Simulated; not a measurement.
Reaction (cleavage of the Al–Si bond): `[AlH2][SiH2][SiH2][SiH3]` + `OC=S` → `[AlH2][O]C=S` + `[SiH3][SiH2][SiH3]`

Computed with an electronic-structure code on PBE0-D4/def2-TZVP structures; ΔE is electronic, products minus reactants. CCSD(T)/CBS is the MP2 limit (def2-TZVPP, def2-QZVPP) plus CCSD(T) − MP2 in def2-TZVPP, frozen cores. This one scheme is used for every species. Functionals use def2-TZVPP. HSE06 is defined as in plane-wave codes. One conformer a species, not always the lowest. Close contacts that the SMILES don't draw, and that count in the energies: H···Al 2.01 Å in `[AlH2][SiH2][SiH2][SiH3]`.

```
                   species  HSE06 energy (Eh)
`[AlH2][SiH2][SiH2][SiH3]`        -1115.81154
                    `OC=S`         -512.48679
            `[AlH2][O]C=S`         -755.43335
      `[SiH3][SiH2][SiH3]`         -872.90239
```

Problem. Work out ΔE.

Solution. ΔE = (-755.43335) + (-872.90239) − (-1115.81154) − (-512.48679) = -0.03741 Eh = -98.2 kJ/mol. CCSD(T)/CBS gives -116.7 kJ/mol.

Largest T1 diagnostic among the species: 0.018.

At CCSD(T), def2-SVP lies −8.8 kJ/mol from the extrapolated value and def2-TZVPP −1.3 kJ/mol. From r2SCAN to r2SCAN0 (25 % exact exchange), in def2-TZVPP and without D4, ΔE moves by −3.3 kJ/mol.

Wall times of runs on species here (5 to 13 atoms): CCSD(T)/def2-SVP single point (4 runs), 0.8 to 4 s each; PBE0-D4/def2-TZVP vibrational analysis (4 runs), 22 s to 4 min each. They ran on 2 to 4 threads of various AMD EPYC, Arm Neoverse and Intel Xeon processors. The hosts were shared, and the program was a development build.
